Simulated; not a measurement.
Q: Species: At L. Configuration: [Kr] (the NIST ground configuration). All-electron calculation, scalar-relativistic Kohn-Sham, BLYP, spin-polarised, spherical densities, finite nucleus; Fermi nuclear charge, rms radius 5.5391 fm. Program: a radial shooting solver on a logarithmic mesh with Libxc functionals. Some entries of the table are withheld. Estimate them.

| orbital | occ. | eigenvalue (eV) | <1/r> (bohr^-1) | <r> (bohr) |
|---|---|---|---|---|
| 1s | 2 | -98414.01 | (1) | 0.01529 |
| 2s | 2 | (2) | (3) | 0.06425 |
| 2p | 6 | -17336.23 | 21.88 | 0.05876 |
| 3s | 2 | -6686.824 | (4) | 0.1638 |
| 3p | 6 | -5947.017 | 8.522 | 0.1656 |
| 3d | 10 | -5249.668 | 7.972 | (5) |
| 4s | 2 | -3143.348 | 4.581 | 0.3284 |
| 4p | 6 | -2868.405 | 4.209 | 0.3404 |

A: 
(1) 1s <1/r> (bohr^-1): 107.2
(2) 2s eigenvalue (eV): -19925.49
(3) 2s <1/r> (bohr^-1): 25.23
(4) 3s <1/r> (bohr^-1): 9.479
(5) 3d <r> (bohr): 0.1495

Run time: the calculation behind this took 0.18 s of wall time on one thread (processor not recorded).
